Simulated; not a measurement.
Species: neutral moscovium. Configuration: [Rn] 5f14 6d10 7s2 7p3 (a chosen configuration; the ground configuration is not known).

All-electron calculation, Dirac Kohn-Sham, PBE, spin-unpolarised, spherical densities, finite nucleus; open shells fill j = l - 1/2 first; Fermi nuclear charge, rms radius 6.1 fm (estimated from 0.836 A^(1/3) + 0.57 fm). Program: a radial shooting solver on a logarithmic mesh with Libxc functionals.

Energy parts (hartree):
total: -50979.9845
kinetic: 75159.7709
electron-nucleus: -143380.7017
Hartree: 17984.1426
exchange-correlation: -743.1963

Orbitals (lengths in bohr, moments of r in powers of bohr; <r^-3> diverges for s and p1/2):
| orbital | occ. | eigenvalue (hartree) | <r> | <r^-3> | <r^4> |
|---|---|---|---|---|---|
| 1s1/2 | 2 | -7566.349 | 0.009320 | - | 5.250e-08 |
| 2s1/2 | 2 | -1558.068 | 0.03817 | - | 6.154e-06 |
| 2p1/2 | 2 | -1523.446 | 0.02928 | - | 3.120e-06 |
| 2p3/2 | 4 | -1058.626 | 0.04324 | 82240 | 0.00001039 |
| 3s1/2 | 2 | -420.1740 | 0.1017 | - | 0.0002238 |
| 3p1/2 | 2 | -402.1257 | 0.09357 | - | 0.0001777 |
| 3p3/2 | 4 | -289.2159 | 0.1185 | 22660 | 0.0004215 |
| 3d3/2 | 4 | -259.8921 | 0.1008 | 4114 | 0.0002518 |
| 3d5/2 | 6 | -241.3028 | 0.1074 | 2668 | 0.0003113 |
| 4s1/2 | 2 | -121.7090 | 0.2183 | - | 0.004190 |
| 4p1/2 | 2 | -112.6119 | 0.2133 | - | 0.003982 |
| 4p3/2 | 4 | -80.15779 | 0.2583 | 6732 | 0.008321 |
| 4d3/2 | 4 | -65.80519 | 0.2494 | 1202 | 0.007795 |
| 4d5/2 | 6 | -60.72788 | 0.2611 | 749.4 | 0.009256 |
| 4f5/2 | 6 | -41.93362 | 0.2401 | 205.7 | 0.007403 |
| 4f7/2 | 8 | -40.42664 | 0.2455 | 185.2 | 0.008016 |
| 5s1/2 | 2 | -32.47586 | 0.4301 | - | 0.05952 |
| 5p1/2 | 2 | -28.31265 | 0.4353 | - | 0.06395 |
| 5p3/2 | 4 | -18.84418 | 0.5223 | 1959 | 0.1315 |
| 5d3/2 | 4 | -12.72809 | 0.5489 | 319.0 | 0.1694 |
| 5d5/2 | 6 | -11.41433 | 0.5740 | 194.7 | 0.2024 |
| 6s1/2 | 2 | -6.33317 | 0.8651 | - | 0.9659 |
| 6p1/2 | 2 | -4.76597 | 0.9148 | - | 1.240 |
| 5f5/2 | 6 | -4.13611 | 0.6502 | 41.12 | 0.3886 |
| 5f7/2 | 8 | -3.84451 | 0.6654 | 36.39 | 0.4277 |
| 6p3/2 | 4 | -2.65655 | 1.137 | 408.2 | 3.015 |
| 6d3/2 | 4 | -0.82739 | 1.425 | 45.44 | 8.732 |
| 6d5/2 | 6 | -0.64796 | 1.531 | 25.80 | 12.00 |
| 7s1/2 | 2 | -0.61358 | 2.088 | - | 36.62 |
| 7p1/2 | 2 | -0.27046 | 2.560 | - | 95.06 |
| 7p3/2 | 1 | -0.09420 | 3.847 | 25.28 | 555.2 |

The highest occupied level is 7p3/2 at -2.563 eV. The electron density at the nucleus is 4.61e+07 e/bohr^3. The density falls to 0.001 e/bohr^3 at r = 4.69 bohr. Summed over all electrons, <r^2> = 92.22 bohr^2, which gives a Langevin (diamagnetic) susceptibility term of -73 x 10^-6 cm^3/mol.

The calculation behind this needed 0.26 s (wall time) on one thread of Intel Xeon Platinum 8488C. The host was shared with other jobs, which can slow a run.
